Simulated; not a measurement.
**One reagent, a row of partners**

Four-centre ligand exchange: H₂O meets different compounds of Si. Each row is one chosen step, not always the lowest open to these reactants.

Gas-phase electronic energies, without zero-point energy, by CCSD(T) at an estimated basis limit (MP2 extrapolated from triple and quadruple zeta, plus CCSD(T) − MP2 in triple zeta); the program, def2-TZVPP and QZVPP, frozen cores, open shells unrestricted and without spin–orbit coupling, on PBE0-D4/def2-TZVP structures. Extrapolation: Hartree–Fock as exp(−7.88 √X), correlation as X^−2.97. All energies, in kcal/mol, count from the separated reactants, without counterpoise correction; the start and end structures are the complexes reached by relaxing down from the saddle, and deeper ones may exist. Brackets give SMILES, or, where every atom is bracketed, only which atoms are joined. Steps whose reference was doubtful or whose search ended elsewhere are left out.

| reactants | products | broken | formed | start structure | saddle | end structure | saddle by PBE-D4/TZ |
| --- | --- | --- | --- | --- | --- | --- | --- |
| C₂H₈Si (CC[SiH3]) + H₂O | SiH₄O ([OH][SiH3]) + C₂H₆ (CC) | C–Si, H–O | C–H, O–Si | -2.03 | 48.23 | -23.80 | 38.60 |
| CH₇NSi ([CH3][NH][SiH3]) + H₂O | SiH₄O ([OH][SiH3]) + CH₅N ([CH3][NH2]) | H–O, N–Si | H–N, O–Si | -5.49 | 19.10 | -14.51 | 11.63 |
| SiNH₅S ([NH2][SiH2][SH]) + H₂O | SiNH₅O ([NH2][SiH2][OH]) + H₂S | H–O, S–Si | H–S, O–Si | -6.12 | ? | -12.65 | 17.85 |
| SiNH₅ ([NH2][SiH3]) + H₂O | SiH₄O ([OH][SiH3]) + NH₃ | H–O, N–Si | H–N, O–Si | -4.93 | 22.03 | -12.12 | 13.90 |
| CH₁₁N₂Si₃ ([CH3][Si]([NH][SiH3])[NH][SiH3]) + H₂O | CH₈NOSi₂ ([CH3][Si]([OH])[NH][SiH3]) + SiNH₅ ([NH2][SiH3]) | H–O, N–Si | H–N, O–Si | -2.96 | 16.87 | -11.68 | 8.95 |
| SiNH₄Cl ([NH2][SiH2][Cl]) + H₂O | SiNH₅O ([NH2][SiH2][OH]) + HCl | Cl–Si, H–O | Cl–H, O–Si | -2.94 | 14.18 | -3.91 | 10.58 |

Question: Fit a straight line of the saddle against the PBE-D4 saddle to the 5 complete rows, and use it to predict the missing value.

Answer: Means: x̄ = 16.73, ȳ = 24.08. Σ(x − x̄)(y − ȳ) = 676.3 and Σ(x − x̄)² = 610.7, so the slope is 1.108 (correlation 0.99). For x = 17.85: y = 24.08 + 1.108 × (17.85 − (16.73)) = 25.32 kcal/mol. The calculation gives 27.14 kcal/mol, so the line misses by 1.82 kcal/mol.

Above its own start structure that saddle lies 33.26 kcal/mol.

Question: How do the PBE-D4 saddles lie against the coupled-cluster estimate?

Answer: All lower, by 3.60 to 9.63 kcal/mol.

T1 diagnostic: at most 0.014. ⟨S²⟩ of the unrestricted Hartree–Fock references: 0.75 to 0.76 (a pure state has 0.75).

For scale, one of the runs: CCSD(T)/def2-TZVPP, 432 basis functions, launched by `dft run in.yaml --threads 4 --pin off --events-out ev --progress --plain --max-ram 46080MiB --backend cuda --devices 0, --max-vram 37GiB`. Time: 2.4 min of wall clock on 4 CPU threads of an AMD EPYC 7R13 and a share of one NVIDIA H100; the host was shared. Peak host memory: 2.1 GiB.
